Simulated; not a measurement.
`OB([SiH3])C(F)Cl` + `C[S][Sn][OH]` → `C[S][Sn][O][SiH3]` + `OBC(F)Cl`  (cleavage of the Si–B bond)

Gas-phase electronic energies from the program, PBE0-D4/def2-TZVP geometries. CBS: MP2 limit from def2 TZ/QZ plus the TZ coupled-cluster correction, frozen cores. DFT in def2-TZVPP. Elements past krypton have def2 core potentials. For Sn outer-core shells are correlated without core-valence functions, which leaves a few kJ/mol of doubt a bond. One conformer a species, not always the lowest.

CCSD(T)/CBS gives -33.5 kcal/mol.

(1) Another level gave -27.5 kcal/mol. Which?
A. ωB97X-V/def2-TZVPP
B. PBE/def2-TZVPP
C. B2PLYP/def2-TZVPP
D. PBE0/def2-TZVPP

Largest T1 diagnostic among the species: 0.016.

## Answers

(1) B. PBE -27.5, ωB97X-V -32.1, PBE0 -29.9, B2PLYP -34.5 kcal/mol.

From PBE to PBE0 (25 % exact exchange), in def2-TZVPP and without D4, ΔE moves by −2.4 kcal/mol. In def2-TZVPP, CCSD(T) changes the Hartree–Fock value by +6.2 kcal/mol (the triples alone add +0.8 kcal/mol) and MP2 changes it by +4.2 kcal/mol.

CCSD(T)/CBS has its own doubt, a few kJ/mol and more with outer-core shells, so smaller differences from it don't rank the levels.

Wall times of runs on species here: PBE0-D4/def2-TZVP vibrational analysis (2 runs), 93 s to 2.3 min each. They ran on 2 to 4 threads of Arm Neoverse V1 or Intel Xeon Platinum 8259CL. Shared hosts; development build.
